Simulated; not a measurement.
Values are calculated unless marked as measured or tabulated.
These are the eigenvalues of the occupied orbitals of an atom or ion with whole-number occupations (hartree). Code: a radial shooting solver on a logarithmic mesh with Libxc functionals. Model: Dirac Kohn-Sham, PBE, spin-unpolarised, spherical densities, point nucleus.

orbital  eigenvalue
1s1/2     -5107.112
2s1/2     -981.2941
2p1/2     -947.8207
2p3/2     -743.5780
3s1/2     -253.2901
3p1/2     -238.1855
3p3/2     -190.2140
3d3/2     -167.2362
3d5/2     -157.9658
4s1/2     -67.15745
4p1/2     -60.22876
4p3/2     -47.26601
4d3/2     -36.54131
4d5/2     -34.23174
4f5/2     -20.10089
4f7/2     -19.46362
5s1/2     -15.32710
5p1/2     -12.49961
5p3/2      -9.17633
5d3/2      -5.09328
5d5/2      -4.60171
6s1/2      -2.12117
6p1/2      -1.29139
6p3/2      -0.78725
5f5/2      -0.19280
7s1/2      -0.14782
5f7/2      -0.12770

Which element is it, and in what charge state? The configuration may be excited. Open shells, if any, fill j = l - 1/2 first.

Answer. Z = 99, einsteinium, charge 0: Es in [Rn] 5f11 7s2. The list shows which subshells hold electrons but not how many an open one holds; the 1s level, -5107.1 hartree, gives Z - s = 101.1 by -(Z - s)^2/2, which with screening and relativity narrows Z to a few neighbours, and the depths of the outer levels then fix element, charge and occupations together.

The run behind this took 0.28 s on one thread (processor not recorded).
